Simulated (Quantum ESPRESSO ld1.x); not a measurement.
Task: The mean radii <r> (bohr) of the occupied orbitals of an atom or ion are listed with their occupations. Method: scalar-relativistic Kohn-Sham, LDA (Slater exchange, Perdew-Wang correlation), spin-polarised, spherical densities, point nucleus; computed with ld1.x of Quantum ESPRESSO 7.5.

orbital  occ.      <r>
1s up       1  0.01138
1s down     1  0.01138
2s up       1  0.04775
2s down     1  0.04775
2p up       3  0.04630
2p down     3  0.04630
3s up       1   0.1226
3s down     1   0.1226
3p up       3   0.1291
3p down     3   0.1291
3d up       5   0.1178
3d down     5   0.1177
4s up       1   0.2461
4s down     1   0.2461
4p up       3   0.2630
4p down     3   0.2630
4d up       3   0.2611

Name the element and its charge. Open shells, if any, are filled with parallel spins first.

Result: Z = 103, lawrencium, charge +64: Lr64+ in [Kr] 4d3. The 1s radius gives Z: for a bare nucleus <r> = (2 gamma + 1)/(2Z) with gamma = sqrt(1 - (Z/c)^2), 0.01126 bohr for Z = 103, and screening makes it slightly larger (0.01138 here). The occupations add up to 39, and the charge is Z minus that.

Time and hardware: the run behind this took 1.9 s on one thread (processor not recorded).
